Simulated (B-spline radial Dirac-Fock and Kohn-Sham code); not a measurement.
Electron momentum distribution of Cm⁺: Compton profiles

System: curium as Cm⁺, configuration [Rn] 5f6 6d1 7s2 (an excited configuration).

Model: the impulse approximation on Dirac-Fock orbitals of the configuration average with a finite nucleus. Program: a radial B-spline solver. pz is in atomic units of momentum; subshell profiles are per electron, for a selection of subshells; open shells are spread over both j values by their weights.

| pz | J total | J 3s1/2 | J 5f5/2 | J 6d3/2 | J 7s1/2 |
| --- | --- | --- | --- | --- | --- |
| 0.2 | 11.80 | 0.0547 | 0.152 | 0.436 | 0.999 |
| 0.3 | 11.01 | 0.0547 | 0.152 | 0.434 | 0.642 |
| 0.4 | 10.30 | 0.0547 | 0.152 | 0.429 | 0.356 |
| 0.5 | 9.777 | 0.0546 | 0.152 | 0.416 | 0.184 |
| 0.6 | 9.383 | 0.0545 | 0.152 | 0.393 | 0.105 |
| 0.8 | 8.722 | 0.0543 | 0.152 | 0.321 | 0.0780 |
| 1 | 8.023 | 0.0540 | 0.151 | 0.234 | 0.0725 |
| 1.2 | 7.325 | 0.0536 | 0.149 | 0.156 | 0.0524 |
| 1.4 | 6.721 | 0.0532 | 0.145 | 0.0967 | 0.0309 |
| 1.6 | 6.240 | 0.0528 | 0.140 | 0.0569 | 0.0164 |
| 1.8 | 5.863 | 0.0522 | 0.132 | 0.0325 | 0.00915 |
| 2 | 5.554 | 0.0516 | 0.124 | 0.0186 | 0.00639 |
| 2.5 | 4.888 | 0.0500 | 0.0994 | 0.00724 | 0.00567 |
| 3 | 4.241 | 0.0480 | 0.0744 | 0.00635 | 0.00458 |
| 4 | 3.132 | 0.0433 | 0.0357 | 0.00495 | 0.00142 |
| 5 | 2.471 | 0.0381 | 0.0149 | 0.00231 | 0.000643 |
| 7 | 1.824 | 0.0271 | 0.00272 | 0.000491 | 0.000463 |
| 10 | 1.155 | 0.0138 | 0.00176 | 0.000382 | 8.81e-05 |
| 15 | 0.5754 | 0.00495 | 0.000943 | 6.70e-05 | 5.31e-05 |
| 20 | 0.3311 | 0.00419 | 0.000310 | 3.29e-05 | 1.18e-05 |
| 30 | 0.1349 | 0.00265 | 2.97e-05 | 2.00e-05 | 6.47e-06 |
| 40 | 0.06553 | 0.000804 | 3.52e-06 | 6.44e-06 | 2.32e-06 |
| 60 | 0.02173 | 0.000133 | < 1e-6 | < 1e-6 | < 1e-6 |
| 100 | 0.005284 | 9.21e-05 | < 1e-6 | < 1e-6 | < 1e-6 |

Q: What is the peak value J(0), and which subshell contributes most to it?

A: J(0) = 12.74. The 7s1/2 subshell gives the largest part, 23 %.

Mean momentum ⟨p⟩ by subshell (a.u.): 1s1/2 121, 2s1/2 43.0, 2p1/2 55.5, 2p3/2 43.5, 3s1/2 21.1, 3p1/2 25.1, 3p3/2 21.5, 3d3/2 25.8, 3d5/2 24.8, 4s1/2 11.3, 4p1/2 12.8, 4p3/2 11.3, 4d3/2 12.7, 4d5/2 12.3, 4f5/2 13.5, 4f7/2 13.3, 5s1/2 5.77, 5p1/2 6.21, 5p3/2 5.52, 5d3/2 5.64, 5d5/2 5.44, 5f5/2 4.46, 5f7/2 4.35, 6s1/2 2.50, 6p1/2 2.54, 6p3/2 2.14, 6d3/2 1.63, 6d5/2 1.55, 7s1/2 0.788.

Values without a named source are computed, but for edge energies of neutral atoms, which are taken from tables.
